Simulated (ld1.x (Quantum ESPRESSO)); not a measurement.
# Pseudopotential generation for Ac: PAW, LDA (PZ), scalar-relativistic.

| Property | Result |
| --- | --- |
| Element | Ac |
| Generator | ld1.x (Quantum ESPRESSO) 7.5 |
| Type | PAW |
| Functional | LDA (PZ) |
| Relativity | scalar-relativistic |
| Frozen core | [Xe] 4f14 5d10 |
| Valence charge | 11 |
| Reference configuration | 6s2 6p6 6d1 7s2 7p0 |
| Partial waves | 6s (bound): rcut 2.15, rcutus 2.90 bohr; 7s (bound): rcut 2.15, rcutus 2.90 bohr; 6p (bound): rcut 2.55, rcutus 3.20 bohr; 7p (bound, empty): rcut 2.55, rcutus 3.20 bohr; 6d (bound): rcut 4.25, rcutus 4.60 bohr; 6d channel at 3.1 Ry: rcut 4.25, rcutus 4.60 bohr; 5f channel at 0.1 Ry: rcut 3.20, rcutus 4.20 bohr; 5f channel at 1.2 Ry: rcut 3.20, rcutus 4.20 bohr |
| Local potential | all-electron potential smoothed inside 3.90 bohr (lloc = -1) |
| Core correction | Bessel-smoothed model core inside 2.55 bohr |
| Augmentation charge | PSQ, radius 1.80 bohr |

All-electron outer shells of the reference configuration (LDA (PZ), scalar-relativistic, ld1.x):

```csv
shell,level (eV),outermost node (bohr),outermost maximum (bohr)
5d,-80.17,0.45,0.86
6s,-40.82,0.83,1.45
6p,-20.25,0.95,1.75
7s,-4.09,1.90,3.71
6d,-2.38,1.17,2.65
7p,-1.25,2.40,5.20
```

(1) Estimate the cutoffs (Ry, on a coarse ladder) from which the occupation-weighted sum of valence levels, in a spherical-Bessel basis at the reference potential, stays within 10 and 1 mRy of its value at 400 Ry.

(2) Does the potential have ghost states?

(3) Is the overlap operator S = 1 + Σ q|β⟩⟨β| positive definite (Bessel basis up to 400 Ry)?

(4) Which valence shell sets the plane-wave cutoff?

## Answers

(1) 10 Ry and 15 Ry.

(2) No extra level below or beside the all-electron valence levels (s, p, d, f tested).

(3) Yes: its lowest eigenvalue is 0.10 (p channel).

(4) 7s: its level needs 12 Ry to come within 1 mRy, against 8 Ry for 6s.

Test run stopped at test 1 of 9 (negative rho).

Timing: the run behind this needed 2.2 s (wall time) on one thread (processor not recorded).
